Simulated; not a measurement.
Reactions of CH6BClSi (`B[SiH](C)Cl`).

Gas-phase electronic energies from the program, PBE0-D4/def2-TZVP geometries. CCSD(T)/CBS adds triple-zeta CCSD(T) − MP2 to the extrapolated MP2 energy (def2 sets, frozen cores). def2 core potentials past Kr. For Se, Sn outer-core shells are correlated without core-valence functions, which leaves a few kJ/mol of doubt a bond. Scalar relativity is left out up to krypton. Each species was taken in one conformer, which may not be the lowest.

Q: Order these by ΔE at CCSD(T)/CBS, lowest first. (Estimate.)
A. `B[SiH](C)Cl` + `N=C[SeH]` → `C[Se]C=N` + `B[SiH2]Cl`
B. `B[SiH](C)Cl` + `[CH3][SnH2][Cl]` → `B[CH2][SnH2][Cl]` + `C[SiH2]Cl`
C. `B[SiH](C)Cl` + `COC(F)F` → `BC(F)F` + `CO[SiH](C)Cl`
D. `B[SiH](C)Cl` + `CN(C)BN` → `B[SiH](Cl)BN` + `CN(C)C`

A: C (-1.28 eV), B (-0.58 eV), A (+0.46 eV), D (+1.66 eV).

Largest T1 diagnostic: 0.013, for `B[SiH](Cl)BN`.

Wall times of runs on species here: PBE0-D4/def2-TZVP vibrational analysis (12 runs), 45 s to 5.3 min each. They ran on 2 to 4 threads of various AMD EPYC, Arm Neoverse and Intel Xeon processors (where recorded), plus one NVIDIA H100 GPU for one of the runs. Some shared hosts and GPUs; development build.
